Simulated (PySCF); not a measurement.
Geometry:
```tsv
atom	x (Å)	y (Å)	z (Å)
Sn1	-0.257	-0.001	-0.762
C2	-0.222	-0.025	1.417
C3	0.384	1.261	1.965
C4	0.498	-1.265	1.934
H5	-1.282	-0.076	1.724
H6	-0.162	2.157	1.628
H7	1.436	1.380	1.652
H8	0.379	1.270	3.070
H9	0.496	-1.300	3.038
H10	0.032	-2.197	1.577
H11	1.554	-1.282	1.617
C12	1.780	-0.013	-1.477
H13	1.802	-0.020	-2.576
H14	2.307	-0.906	-1.112
H15	2.318	0.879	-1.124
C16	-1.253	1.782	-1.461
H17	-2.261	1.857	-1.028
H18	-1.344	1.765	-2.557
H19	-0.681	2.676	-1.172
C20	-1.280	-1.754	-1.496
H21	-2.290	-1.817	-1.065
H22	-0.726	-2.664	-1.221
H23	-1.370	-1.717	-2.591
```

Geometry: PBE0-D3(BJ)/def2-SVP; GIAO absolute shieldings from PySCF 2.14.0 with density-fitted response routines, gas phase, scalar relativity only through the core potential, averaged over equivalent atoms.

At wB97X-D/pcSseg-1 (def2-TZVP on Sn) (232 basis functions, 2.3 min wall time on 1 thread of an AMD EPYC, shared host):
```json
{"atoms": "C3/C4", "σ (ppm)": "163.2"}
{"atoms": "C2", "σ (ppm)": "168.1"}
{"atoms": "C12/C16/C20", "σ (ppm)": "196.0"}
{"atoms": "H6/H7/H8/H9/H10/H11", "σ (ppm)": "30.21"}
{"atoms": "H5", "σ (ppm)": "30.60"}
{"atoms": "H13/H14/H15/H17/H18/H19/H21/H22/H23", "σ (ppm)": "31.45"}
```

Q: What do these become at PBE0/pcSseg-1 (def2-TZVP on Sn)?

A: 
```csv
atoms,σ at PBE0/pcSseg-1 (def2-TZVP on Sn),change
C3/C4,162.9,-0.3
C2,165.4,-2.7
C12/C16/C20,195.3,-0.7
H6/H7/H8/H9/H10/H11,30.08,-0.13
H5,30.35,-0.25
H13/H14/H15/H17/H18/H19/H21/H22/H23,31.31,-0.14
```

The largest change is at C2 (carbon bonded to 2 C, Sn, H). Cost: 232 basis functions, 2.3 min wall time on 1 thread of an AMD EPYC, shared host. The order of the carbon signals is the same at both levels.

Sn is described by an effective core potential, so it has no shielding of its own here; spin–orbit effects on the atoms bonded to it, which can be large, are absent, and the values of these neighbours are rough.
